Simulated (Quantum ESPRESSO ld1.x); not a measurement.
All-electron atom: Lr+ in [Rn] 5f12.5 7s2 7p1.5 (fractional occupations, a model configuration).

Method: scalar-relativistic Kohn-Sham, PBE, spin-unpolarised, spherical densities, point nucleus; computed with ld1.x of Quantum ESPRESSO 7.5.

Energy parts (hartree):
total: -37548.012
kinetic: 47051.235
electron-nucleus: -97654.382
Hartree: 13636.832
exchange-correlation: -581.697

Orbitals (lengths in bohr, moments of r in powers of bohr; <r^-3> diverges for s and p1/2; r(max) is where P^2 peaks):
\begin{tabular}{lrrrrr}
orbital & occ. & eigenvalue (hartree) & r(max) & <r^2> & <r^-3> \\ \hline
1s & 2 & -5673.13 & 0.0065 & 0.0001855 & - \\
2s & 2 & -1110.69 & 0.040 & 0.002731 & - \\
2p & 6 & -876.473 & 0.036 & 0.002641 & 78260 \\
3s & 2 & -290.730 & 0.114 & 0.01760 & - \\
3p & 6 & -227.430 & 0.121 & 0.02000 & 19870 \\
3d & 10 & -182.663 & 0.100 & 0.01686 & 1955 \\
4s & 2 & -79.3682 & 0.254 & 0.07942 & - \\
4p & 6 & -58.8385 & 0.277 & 0.09657 & 5542 \\
4d & 10 & -41.7742 & 0.280 & 0.1042 & 507.6 \\
4f & 14 & -24.8571 & 0.238 & 0.09720 & 117.9 \\
5s & 2 & -19.2279 & 0.513 & 0.3188 & - \\
5p & 6 & -12.5896 & 0.579 & 0.4171 & 1470 \\
5d & 10 & -6.64724 & 0.642 & 0.5550 & 114.6 \\
6s & 2 & -3.34598 & 1.06 & 1.476 & - \\
6p & 6 & -1.74851 & 1.29 & 2.341 & 241.9 \\
5f & 12.5 & -1.21251 & 0.754 & 1.066 & 15.73 \\
7s & 2 & -0.56162 & 2.56 & 9.275 & - \\
7p & 1.5 & -0.30038 & 3.47 & 17.18 & 27.03 \\
\end{tabular}

The highest occupied level is 7p at -8.174 eV. Summed over all electrons, <r^2> = 86.82 bohr^2, which gives a Langevin (diamagnetic) susceptibility term of -68.8 x 10^-6 cm^3/mol.

The run behind this took 1.2 s on one thread (processor not recorded).
